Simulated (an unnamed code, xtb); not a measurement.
## Ranking isomers of C5H3N2−

4 gas-phase structures of C5H3N2−, from a drawn sample of its isomers (lower ones may exist). Each was relaxed with GFN2-xTB:

A. `C=C[C-](C#N)C#N`, a singlet
B. `N#Cc1ccc[n-]1`, a singlet
C. `N#Cc1cc[n-]c1`, a singlet
D. `C#Cc1c[n-]cn1`, a singlet

**Question.** Which do you expect lowest at r2SCAN-D4/def2-SVPD, and how would the others follow?

**Answer.** Calculated order at r2SCAN-D4/def2-SVPD: C (0.000), B (0.063), A (0.775), D (1.480) eV.

Energies above the lowest of each column, in eV; the last columns are at PBE-D3(BJ)/def2-SVPD geometries and were run for some of them only (a dash: not run or not comparable):

| structure | GFN2-xTB | HF/STO-3G | r2SCAN-D4/def2-SVPD | PBE-D3(BJ)/def2-SVPD | CCSD(T)/def2-SVPD + ΔMP2/def2-TZVPPD |
| --- | --- | --- | --- | --- | --- |
| C | 0.000 | 0.000 | 0.000 | 0.000 | 0.000 |
| B | 0.087 | 0.035 | 0.063 | 0.065 | 0.059 |
| A | 1.334 | 1.027 | 0.775 | 0.753 | 0.501 |
| D | 0.911 | 1.778 | 1.480 | – | – |

Every level run on C puts it lowest or level with the lowest. Flexible structures stand in one conformer each, not always the lowest. Frequencies (GFN2-xTB) were run for A, B, C alone. ΔMP2 is the change of the MP2 energy from the smaller to the larger basis.

Over these structures GFN2-xTB departs from r2SCAN-D4/def2-SVPD by 0.288 eV on average once a common shift is removed. The r2SCAN-D4/def2-SVPD energy: about 1.9 s on a shared host (unnamed code).

Hardware used for the timed runs behind this: 4 threads of Arm Neoverse V1. The machines were shared with other jobs. The unnamed code was a development build.
